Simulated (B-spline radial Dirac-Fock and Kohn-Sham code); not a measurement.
Fm⁺: non-radiative channels of the N3 vacancy

System: Fm⁺, configuration [Rn] 5f12 7s1.

Input file task.json (cfg lists n, l and occupation; rrms is the nuclear radius in fm):

```json
{"items": [{
  "Z": 100,
  "q": 1,
  "cfg": [[1, 0, 2], [2, 0, 2], [2, 1, 6], [3, 0, 2], [3, 1, 6], [3, 2, 10], [4, 0, 2], [4, 1, 6], [4, 2, 10], [4, 3, 14], [5, 0, 2], [5, 1, 6], [5, 2, 10], [5, 3, 12], [6, 0, 2], [6, 1, 6], [7, 0, 1]],
  "A": 257,
  "rrms": 5.8852,
  "do": ["binding", "quiet", "decay"],
  "holes": ["K", "L1", "L2", "L3", "M1", "M2", "M3", "M4", "M5", "N1", "N2", "N3", "N4", "N5", "N6", "N7"]
}]}
```

Run with: `python xray_run.py task.json out`

Calculated with a radial finite-basis atomic code, using a relativistic independent-particle model: LDA orbitals of the hole state, radiative multipoles to third order, Auger rates from the Coulomb interaction with a continuum orbital, Dirac-Fock energies. Kinetic energies are configuration averages from the vacuum level; the two-hole energies are estimated from single-hole states.

```
transition  kinetic energy (eV)  width (meV)  share (%)
   N3-N4O3                 1.72          552        5.6
   N3-N5O3                68.56         1420       14.4
   N3-N4O5                141.7          305        3.1
   N3-N5O4                193.5         1300       13.2
   N3-N5O5                208.7         1540       15.6
   N3-N5P1                    –          242        2.4
   N3-N5P2                317.4          219        2.2
   N3-N7O1                    –          272        2.7
   N3-N6O3                    –          548        5.5
   N3-N7O3                    –          663        6.7
```

A dash stands for an energy that rests on an unreliable hole state.

Coster-Kronig rates are the weakest part of this model and often come out 1.5 to 2.5 times too large. Channels within a few eV of threshold rest on estimated energies and may be closed in reality. The listed channels hold 72 % of the non-radiative rate. Summed by principal shells, of 9.88 eV in all: NNO 81.8 %, NNP 9.8 %, NOO 6.6 %, NOP 0.9 %, NNN 0.6 %, NNQ 0.2 %.
